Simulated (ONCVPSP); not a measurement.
Cutoff test, gold, ONCV

```json
{
  "Element": "Au (Z = 79)",
  "Generator": "ONCVPSP 4.0.1",
  "Type": "optimised norm-conserving Vanderbilt (ONCV)",
  "Functional": "PBEsol",
  "Relativity": "fully relativistic",
  "Frozen core": "[Xe] 4f14",
  "Valence charge": "11",
  "Reference configuration": "5d10 6s0.5 6p0.5",
  "Partial waves": "6s: rc 2.25 bohr, ncon 4, nbas 8, qcut 2.3 1/bohr, 2 projectors, debl 1.1 Ha; 6p: rc 2.90 bohr, ncon 4, nbas 7, qcut 2.6 1/bohr, 1 projector; 5d: rc 1.70 bohr, ncon 4, nbas 9, qcut 9.5 1/bohr, 2 projectors, debl 0.7 Ha",
  "Local potential": "polynomial inside 1.25 bohr (lpopt 5, dvloc0 0 Ha)",
  "Core correction": "Teter function, fcfact 3.75, rcfact 1.1"
}
```

Open shells are filled in proportion to 2j + 1.

For each optimised wave give the share of its norm inside rc, the residual kinetic energy above qcut (Ha) and the cutoffs (Ha) for errors of 10, 1, 0.1 and 0.01 mHa per electron.

| wave | norm inside rc | residual KE | 10 mHa | 1 mHa | 0.1 mHa | 0.01 mHa |
| --- | --- | --- | --- | --- | --- | --- |
| 6s | 0.330 | 1.2e-02 | 2.8 | 17.2 | 32.6 | 38.4 |
| s projector 2 | 0.230 | 7.8e-02 | 4.5 | 17.3 | 42.7 | 51.3 |
| 6p j=3/2 | 0.157 | 2.8e-04 | 0.5 | 2.4 | 5.8 | 14.8 |
| 6p j=1/2 | 0.267 | 5.8e-04 | 0.8 | 2.7 | 12.3 | 16.6 |
| 5d j=5/2 | 0.620 | 3.5e-09 | 15.9 | 20.9 | 25.1 | 28.8 |
| d projector 2 j=5/2 | 0.092 | 1.6e-09 | 12.9 | 18.1 | 22.7 | 26.5 |
| 5d j=3/2 | 0.663 | 2.7e-09 | 17.2 | 22.5 | 27.2 | 31.4 |
| d projector 2 j=3/2 | 0.083 | 1.0e-09 | 13.6 | 19.2 | 24.2 | 28.5 |

The occupied waves need 23 Ha and 33 Ha for 1 and 0.1 mHa. Note: ghosts flagged at negative energy: s at -130.1 eV, p3/2 at -87.4 eV, p1/2 at -70.2 eV; GHOST(+) flagged for s at 107.7 eV. A true bound ghost makes a file unfit for plane-wave use. 1 of 4 tests not solved or not reliable.

Timing: the ONCVPSP run behind this needed 8.2 s of wall time on one thread (processor not recorded).
